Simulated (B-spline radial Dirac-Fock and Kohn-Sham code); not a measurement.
Form factor and incoherent scattering function of Fr³⁷⁺

System: francium as Fr³⁷⁺ in the configuration [Kr] 4d10 4f4.

Calculated with a radial atomic solver, using configuration-average Dirac-Fock orbitals. f₀ is the Fourier transform of the spherical electron density, S the Waller-Hartree incoherent function, and s = sin θ/λ. The electron scattering factor follows from the Mott-Bethe formula f_e = 0.023934 Å⁻¹·(Z − f₀)/s².

```
s (Å⁻¹)      f₀       S  f_e (Å)
      0  50.000   0.000        –
   0.05  49.934   0.050  354.856
    0.1  49.736   0.201   89.186
   0.15  49.410   0.449   39.986
    0.2  48.959   0.790   22.762
   0.25  48.387   1.218   14.786
    0.3  47.703   1.726   10.450
   0.35  46.914   2.305    7.832
    0.4  46.028   2.948    6.129
   0.45  45.056   3.644    4.957
    0.5  44.008   4.385    4.116
    0.6  41.728   5.964    3.010
    0.7  39.277   7.615    2.331
    0.8  36.743   9.285    1.879
    0.9  34.208  10.932    1.560
      1  31.740  12.530    1.323
    1.1  29.398  14.065    1.139
    1.2  27.222  15.532    0.994
    1.4  23.461  18.271    0.776
    1.6  20.519  20.777    0.622
    1.8  18.303  23.075    0.507
      2  16.646  25.174    0.421
    2.5  13.834  29.551    0.280
      3  11.636  32.830    0.200
    3.5   9.615  35.331    0.151
      4   7.909  37.321    0.118
      5   5.760  40.345    0.078
      6   4.760  42.534    0.055
```

f₀ starts at the number of electrons, 50, and has fallen to half at s ≈ 1.32 Å⁻¹. The sum of ⟨r²⟩ over the electrons is 3.590 bohr². For an ion f_e diverges as s goes to zero, because of the net charge.
